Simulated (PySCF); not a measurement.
These are PySCF with r2SCAN-D4/def2-TZVP values and carry that method's errors. Gas-phase values, no solvent. One relaxed conformer stands for a flexible species; it need not be the lowest. Delta-SCF ions had no search for a lower state. Excitations are Tamm–Dancoff values on a coarser integration grid. The basis has no diffuse functions, so Rydberg states are missing or too high.

Reference species (SMILES): `N(/C=N/[H])=C` (C–N–C–N torsion 52°) (neutral, multiplicity 1).

The T1 excitation (TDA) is 3.84 eV, the S1–T1 gap (TDA) is 0.86 eV and the S1 excitation (TDA) is 4.70 eV. The vertical ionisation energy (Delta-SCF) comes out as 9.86 eV.

After one change: the T1 excitation (TDA) rises by 2.02 eV; the S1–T1 gap (TDA) decreases by 0.36 eV; the S1 excitation (TDA) rises by 1.66 eV; the vertical ionisation energy (Delta-SCF) drops by 0.10 eV.

Task: Name the change that produced these shifts. The new species is one of these.
(A) `CN=C=N`
(B) `CNC#N`
(C) `[H]/N=C/C=N/[H]` (N–C–C–N torsion 180°)
(D) `NC#CN`

Result: B, `CNC#N`
